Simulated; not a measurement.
The numbers below are computed, except where a source is named.
All-electron atom: B2+ in [He] 2s1.

Code: a radial shooting solver on a logarithmic mesh with Libxc functionals. Model: non-relativistic Kohn-Sham, r2SCAN, spin-polarised, spherical densities, point nucleus; open shells are filled with parallel spins first; meta-GGA in the generalised Kohn-Sham scheme.

Energy parts (hartree):
part                     energy
total                 -23.42467
kinetic                23.37690
electron-nucleus      -51.12055
Hartree                 7.59474
exchange-correlation   -3.27577

Orbitals (lengths in bohr, moments of r in powers of bohr; r(90%) holds 90 % of the orbital's charge):
orbital  occ.  eigenvalue (hartree)  r(90%)
1s up       1              -7.87503   0.585
1s down     1              -7.85117   0.587
2s up       1              -1.20937    2.50
2p up       0              -0.95646    2.57

The highest occupied level is 2s up at -32.909 eV. For comparison, the ionisation energy in NIST's Atomic Spectra Database is 37.931 eV (measured). In exact Kohn-Sham theory the highest level is minus the ionisation energy, but local and semilocal functionals leave it too shallow, through self-interaction and a potential that decays too fast; potentials with the right tail come closer. Summed over all electrons, <r^2> = 3.383 bohr^2, which gives a Langevin (diamagnetic) susceptibility term of -2.68 x 10^-6 cm^3/mol. The electron density at the nucleus is 71.78 e/bohr^3.

The calculation behind this took 0.1 s on one thread (processor not recorded).
